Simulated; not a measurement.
Program: an electronic-structure code. Geometries: PBE0-D4/def2-TZVP. ΔE: electronic, gas phase. CBS: MP2 limit from def2 TZ/QZ plus the TZ coupled-cluster correction, frozen cores. DFT in def2-TZVPP. B3LYP here is the variant with VWN-RPA as its local correlation; programs differ in this. HSE06 is defined as in plane-wave codes. Each species was taken in one conformer, which may not be the lowest.

Reaction (redistribution): `[SiH3][N]([SiH3])[AlH][Cl]` + `C[SiH]1CO1` → `[Cl][AlH][SiH]1CO1` + `CN([SiH3])[SiH3]`

| level | ΔE (kJ/mol) |
| --- | --- |
| B3LYP | 183.8 |
| r2SCAN0 | 197.1 |
| HSE06 | 178.1 |
| SCS-MP2/def2-QZVPP | 203.0 |

**Question.** What does CCSD(T)/CBS give? (An estimate is asked.)

**Answer.** The calculation gave: +196.5 kJ/mol. The listed levels differ from it by -12.7, 0.6, -18.4, 6.5 kJ/mol.

Largest T1 diagnostic among the species: 0.015.

At CCSD(T), def2-SVP lies −17.2 kJ/mol from the extrapolated value and def2-TZVPP −2.4 kJ/mol. From r2SCAN to r2SCAN0 (25 % exact exchange), in def2-TZVPP and without D4, ΔE moves by +3.6 kJ/mol.

CCSD(T)/CBS has its own doubt, a few kJ/mol and more with outer-core shells, so smaller differences from it don't rank the levels.

Wall-clock times of runs on species here: PBE0-D4/def2-TZVP vibrational analysis (4 runs), 1.8 to 2.6 min each. They ran on 2 to 4 threads of various AMD EPYC, Arm Neoverse and Intel Xeon processors (where recorded), plus one NVIDIA H100 GPU for one of the runs. Some shared hosts and GPUs; development build.
